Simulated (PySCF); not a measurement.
PySCF was given this input:
```python
from pyscf import gto, scf, mcscf
import numpy

mol = gto.M(
    atom='''
C     0.017882   -0.126888   -1.227557
C     0.012039   -0.079027   -0.004614
H     0.100932   -0.678824   -2.129085
O    -0.072734    0.493942    2.146165
''',
    basis='cc-pvdz',
    charge=-1,
    spin=0,
    verbose=4,
)

mf = scf.RHF(mol)
mf.kernel()
mc = mcscf.CASSCF(mf, 5, 6)
mc.fix_spin_(ss=0.0)
mc.kernel()
occ = numpy.linalg.eigvalsh(mc.fcisolver.make_rdm1(mc.ci, mc.ncas, mc.nelecas))[::-1]
ss = mc.fcisolver.spin_square(mc.ci, mc.ncas, mc.nelecas)[0]
print('natural occupations', occ.round(4), ' <S^2>', round(ss, 4))
```

**Question.** What does this run give for the SCF-reference HOMO energy, SCF-reference HOMO-LUMO gap, number of basis functions, nuclear repulsion energy, natural occupations of the active orbitals, total energy?

**Answer.** 
The SCF-reference HOMO energy is -4.11 eV, the SCF-reference HOMO-LUMO gap is 12.81 eV and the number of basis functions is 47. The nuclear repulsion energy is 39.7568 Eh and the natural occupations of the active orbitals comes out as 2.00, 1.92, 1.87, 0.14, 0.08. The total energy comes out as -150.9841 Eh.
